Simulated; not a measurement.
A nudged elastic band was laid between two geometries of H$_{2}$InS (4 atoms, charge 0, multiplicity 2).

All numbers below come from UKS B3LYP-D4/def2-SVP.

| Item | Value |
| --- | --- |
| movable images | 5 |
| climbing image | yes |
| spring | 5.0 eV/Å² |
| optimiser | quadratic models (default) |
| start path | through a guess of the saddle point |
| force threshold | 0.05 eV/Å |
| iteration limit | 30 |
| end points | relaxed |

Image 0:

```xyz
4
Properties=species:S:1:pos:R:3
S 0.202 -1.343 0.396
In -0.251 0.983 -0.324
H -1.092 -1.733 0.324
H 1.197 2.032 -0.416
```

Image 6:

```xyz
4
Properties=species:S:1:pos:R:3
S -1.026 -1.227 0.203
In -0.462 1.119 -0.376
H 0.273 -1.532 0.444
H 1.271 1.580 -0.291
```

Q: Which bonds break or form, and what moves?

A: No bond is made or broken. The dihedral H3–S1–In2–H4 goes from 180 to 0°.

Q: What energy profile does the band end with?

A: It converged. The highest image is number 3 of 0 to 6, 0.173 eV above the first end and 0.120 eV above the last; the last end lies 0.053 eV above the first. A vibrational analysis at the climbing image gives one clearly imaginary mode, 279i cm⁻¹: a first-order saddle point.

| image | path coordinate (Å) | energy (eV) | dihedral H3–S1–In2–H4 (°) |
| --- | --- | --- | --- |
| 0 | 0.00 | 0.000 | 180 |
| 1 | 0.40 | 0.044 | -149 |
| 2 | 0.80 | 0.129 | -118 |
| 3 | 1.20 | 0.173 | -86 |
| 4 | 1.53 | 0.143 | -58 |
| 5 | 1.86 | 0.084 | -29 |
| 6 | 2.19 | 0.053 | 0 |

Q: What is the geometry of the highest image?

A: 
```xyz
4
Properties=species:S:1:pos:R:3:forces:R:3
S -0.064 -1.247 0.951 0.01 0.03 0.01
In -0.222 1.143 0.157 0.01 -0.02 0.00
H -0.732 -1.667 -0.151 -0.01 -0.01 -0.01
H 1.074 1.711 -0.977 -0.01 0.00 0.01
```

Q: What are the harmonic wavenumbers there?

A: 279i, 285, 404, 536, 1429, 2652 cm⁻¹.

Time of the run: 5 min on 1 CPU thread of a shared host.
